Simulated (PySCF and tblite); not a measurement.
Values are calculated unless marked as measured or tabulated.
System: C2H9ClP2Si2, numbered as in [PH2:1][Si@@H:2]1[CH2:3][CH2:4][Si@H:5]([Cl:6])[PH:7]1.

Level: revPBE/pcSseg-1 + D3(BJ) on GFN2-xTB stationary points, with GFN2-xTB thermal terms. Rates follow Eyring's equation with the number of equivalent paths and no tunnelling. Run with tblite and PySCF.

Task: Estimate the barrier and the room-temperature rate of the pyramidal inversion at P7.

Result: The electronic barrier is 18.1 kcal/mol and ΔG‡(298 K) 17.8 kcal/mol, over a C1 saddle with an imaginary mode of 530i cm⁻¹ (GFN2-xTB). With 1 equivalent path, k is 0.54 s⁻¹, a mean lifetime of the start of 1.9 s against this motion. The end lies 0.1 kcal/mol above the start in free energy.
